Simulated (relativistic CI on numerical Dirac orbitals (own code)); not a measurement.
# Line list: Electric-dipole lines, Bk²⁰⁺

Calculated at this level of theory: Dirac-Coulomb-Breit CI, orbitals from a KLI potential per configuration, a model potential for QED, unscaled Slater integrals (own radial code, finite nucleus).

Configurations in the expansion (outside the closed core [Kr] 4d10 4f14): 5s²5p⁶5d⁹, 5s²5p⁶5d⁸5f, 5s²5p⁵5d¹⁰, 5s²5p⁶5d⁸6s, 5s²5p⁶5d⁸5g, 5s5p⁶5d¹⁰, 5s²5p⁶5d⁸6p, 5s²5p⁵5d⁹5f, 5s²5p⁶5d⁷5f6s, 5s²5p⁶5d⁷6s6p, 5s²5p⁶5d⁸6d, 5s²5p⁵5d⁹5g, 5s5p⁶5d⁹5f, 5s²5p⁵5d⁹6s, 5s²5p⁶5d⁷6s², 5s²5p⁶5d⁶5f6s², 5s²5p⁶5d⁶5g6s², 5s²5p⁶5d⁶6s²6p. Double excitations out of closed p, d and f shells are left out; levels of such configurations are missing from the list, as are those of other unlisted configurations, and high levels can miss mixing partners.

| λ vac (Å) | Lower | Upper | A (s⁻¹) | log gf | S velocity/length |
| --- | --- | --- | --- | --- | --- |
| 50.239 | 5s²5p⁶5d⁹ ²D5/2 [1] | 5s²5p⁵5d⁹6s ²D°5/2 [200] | 5.81e+11 | 0.12 | 0.79 |
| 50.257 | 5s²5p⁶5d⁹ ²D5/2 [1] | 5s²5p⁵5d⁹6s ²F°7/2 [199] | 9.41e+11 | 0.46 | 0.80 |
| 58.112 | 5s²5p⁶5d⁹ ²D3/2 [2] | 5s²5p⁵5d¹⁰ ²P°1/2 [150] | 5.35e+12 | 0.73 | 0.84 |
| 68.497 | 5s²5p⁶5d⁹ ²D5/2 [1] | 5s²5p⁶5d⁸6p ²P°3/2 [120] | 1.22e+12 | 0.54 | 0.80 |
| 68.532 | 5s²5p⁶5d⁹ ²D5/2 [1] | 5s²5p⁶5d⁸6p ²F°7/2 [119] | 1.10e+11 | -0.21 | 0.78 |
| 68.598 | 5s²5p⁶5d⁹ ²D3/2 [2] | 5s²5p⁶5d⁸6p ²F°5/2 [135] | 1.19e+12 | 0.70 | 0.80 |
| 68.898 | 5s²5p⁶5d⁹ ²D3/2 [2] | 5s²5p⁶5d⁸6p ²D°3/2 [133] | 1.04e+12 | 0.47 | 0.77 |
| 68.900 | 5s²5p⁶5d⁹ ²D5/2 [1] | 5s²5p⁶5d⁸6p ²D°5/2 [118] | 1.65e+12 | 0.85 | 0.75 |
| 68.910 | 5s²5p⁶5d⁹ ²D3/2 [2] | 5s²5p⁶5d⁸6p ²P°1/2 [132] | 5.04e+11 | -0.14 | 0.85 |
| 69.257 | 5s²5p⁶5d⁹ ²D3/2 [2] | 5s²5p⁶5d⁸6p ⁴P°5/2 [130] | 1.91e+11 | -0.08 | 0.76 |
| 69.358 | 5s²5p⁶5d⁹ ²D5/2 [1] | 5s²5p⁶5d⁸6p ²D°5/2 [117] | 9.74e+11 | 0.62 | 0.73 |
| 69.438 | 5s²5p⁶5d⁹ ²D5/2 [1] | 5s²5p⁶5d⁸6p ²F°7/2 [116] | 2.25e+12 | 1.12 | 0.73 |
| 69.630 | 5s²5p⁶5d⁹ ²D3/2 [2] | 5s²5p⁶5d⁸6p ²D°3/2 [129] | 1.20e+12 | 0.54 | 0.73 |
| 69.959 | 5s²5p⁶5d⁹ ²D5/2 [1] | 5s²5p⁶5d⁸5f ²P°3/2 [114] | 1.63e+12 | 0.68 | 0.67 |
| 70.074 | 5s²5p⁶5d⁹ ²D3/2 [2] | 5s²5p⁶5d⁸6p ⁴D°5/2 [127] | 3.53e+11 | 0.19 | 0.70 |
| 70.122 | 5s²5p⁶5d⁹ ²D5/2 [1] | 5s²5p⁶5d⁸6p ⁴G°5/2 [112] | 2.67e+11 | 0.07 | 0.59 |
| 70.125 | 5s²5p⁶5d⁹ ²D5/2 [1] | 5s²5p⁶5d⁸5f ²F°7/2 [111] | 4.37e+12 | 1.41 | 0.66 |
| 70.142 | 5s²5p⁶5d⁹ ²D5/2 [1] | 5s²5p⁶5d⁸5f ²P°3/2 [110] | 3.91e+12 | 1.06 | 0.66 |
| 70.508 | 5s²5p⁶5d⁹ ²D3/2 [2] | 5s²5p⁶5d⁸5f ²F°5/2 [125] | 4.86e+12 | 1.34 | 0.65 |
| 70.672 | 5s²5p⁶5d⁹ ²D5/2 [1] | 5s²5p⁶5d⁸5f ²D°5/2 [109] | 3.95e+12 | 1.25 | 0.59 |
| 71.059 | 5s²5p⁶5d⁹ ²D3/2 [2] | 5s²5p⁶5d⁸5f ²D°3/2 [124] | 4.53e+12 | 1.14 | 0.60 |
| 79.378 | 5s²5p⁶5d⁹ ²D3/2 [2] | 5s²5p⁶5d⁸5f ²P°1/2 [107] | 1.61e+12 | 0.48 | 0.51 |
| 88.030 | 5s²5p⁶5d⁹ ²D5/2 [1] | 5s²5p⁶5d⁸5f ⁴G°7/2 [39] | 7.33e+10 | -0.17 | 0.61 |
| 127.69 | 5s²5p⁶5d⁸5f ⁴I°15/2 [18] | 5s²5p⁶5d⁸6d ⁴H13/2 [155] | 9.34e+10 | 0.50 | 0.87 |
| 132.34 | 5s²5p⁶5d⁸5f ⁴I°13/2 [15] | 5s²5p⁶5d⁸6d ²H11/2 [148] | 8.14e+10 | 0.41 | 0.88 |
| 161.74 | 5s²5p⁶5d⁸6p ²G°9/2 [65] | 5s²5p⁶5d⁸6d ²H11/2 [148] | 1.69e+11 | 0.90 | 1.00 |
| 162.81 | 5s²5p⁶5d⁸6p ²H°9/2 [103] | 5s²5p⁶5d⁸6d ²I11/2 [177] | 1.81e+11 | 0.94 | 1.00 |
| 202.75 | 5s²5p⁶5d⁸6s ²G9/2 [27] | 5s²5p⁶5d⁸6p ²G°9/2 [140] | 4.21e+10 | 0.41 | 0.65 |
| 204.78 | 5s²5p⁶5d⁸6s ⁴F9/2 [3] | 5s²5p⁶5d⁸6p ⁴F°9/2 [115] | 3.93e+10 | 0.39 | 0.64 |
| 205.12 | 5s²5p⁶5d⁸6s ²D5/2 [5] | 5s²5p⁶5d⁸6p ²F°7/2 [119] | 4.84e+10 | 0.39 | 0.64 |
| 206.45 | 5s²5p⁶5d⁸6s ²S1/2 [7] | 5s²5p⁶5d⁸6p ²P°3/2 [123] | 5.83e+10 | 0.17 | 0.64 |
| 207.18 | 5s²5p⁶5d⁸6s ⁴F7/2 [12] | 5s²5p⁶5d⁸6p ⁴F°7/2 [128] | 3.51e+10 | 0.26 | 0.64 |
| 207.39 | 5s²5p⁶5d⁸6s ²D3/2 [6] | 5s²5p⁶5d⁸6p ²P°3/2 [120] | 4.44e+10 | 0.06 | 0.63 |
| 207.83 | 5s²5p⁶5d⁸6s ⁴F5/2 [13] | 5s²5p⁶5d⁸6p ⁴F°7/2 [128] | 2.81e+10 | 0.16 | 0.64 |
| 208.45 | 5s²5p⁶5d⁸6s ²D5/2 [5] | 5s²5p⁶5d⁸6p ²D°5/2 [118] | 2.68e+10 | 0.02 | 0.63 |
| 208.83 | 5s²5p⁶5d⁸6s ⁴F9/2 [3] | 5s²5p⁶5d⁸6p ⁴G°11/2 [113] | 6.28e+10 | 0.69 | 0.62 |
| 209.08 | 5s²5p⁶5d⁸6s ⁴P5/2 [21] | 5s²5p⁶5d⁸6p ⁴D°7/2 [131] | 5.33e+10 | 0.45 | 0.64 |
| 209.26 | 5s²5p⁶5d⁸6s ²F7/2 [4] | 5s²5p⁶5d⁸6p ²D°5/2 [117] | 4.69e+10 | 0.27 | 0.65 |
| 209.48 | 5s²5p⁶5d⁸6s ⁴F7/2 [12] | 5s²5p⁶5d⁸6p ⁴G°9/2 [126] | 6.11e+10 | 0.60 | 0.63 |
| 209.98 | 5s²5p⁶5d⁸6s ²F7/2 [4] | 5s²5p⁶5d⁸6p ²F°7/2 [116] | 2.89e+10 | 0.18 | 0.64 |
| 210.64 | 5s²5p⁶5d⁸6s ²F7/2 [4] | 5s²5p⁶5d⁸6p ⁴F°9/2 [115] | 2.39e+10 | 0.20 | 0.64 |
| 211.84 | 5s²5p⁶5d⁸6s ²G9/2 [27] | 5s²5p⁶5d⁸6p ²H°11/2 [134] | 6.04e+10 | 0.69 | 0.62 |
| 232.44 | 5s²5p⁶5d⁸6p ⁴G°11/2 [113] | 5s²5p⁶5d⁸6d ⁴H13/2 [155] | 9.69e+10 | 1.04 | 0.95 |
| 394.53 | 5s²5p⁶5d⁸6s ⁴F9/2 [3] | 5s²5p⁶5d⁸6p ²G°9/2 [65] | 3.45e+09 | -0.09 | 0.25 |
| 416.90 | 5s²5p⁶5d⁸6s ²F7/2 [4] | 5s²5p⁶5d⁸6p ²G°9/2 [65] | 4.38e+09 | 0.06 | 0.22 |

Terms are leading LS components. Brackets give the number of a level in order of energy, since labels repeat. The list gives strong lines, with weight on those to low levels, among the lowest 200 of 2147 levels, so that lines to higher ones, which can be the strongest, are missing. Levels whose partners in the same complex of configurations lie outside the list can be far off, and so can their lines. Rates are taken at the computed energies, electric ones in the length gauge. A velocity-to-length ratio far from 1 marks an uncertain rate.

At this charge energies of transitions that change n are usually good to better than 1 %, and those within a shell (Δn = 0) to a few per cent.

LS names give the leading component of a level, which can be under half, so a name can repeat, a term be missing and a line seem to break the LS rules.

Run time: the calculation behind this took 1.7 s of wall time on one thread of Intel Xeon 6975P-C (Granite Rapids). The host was shared, so the time is rough.
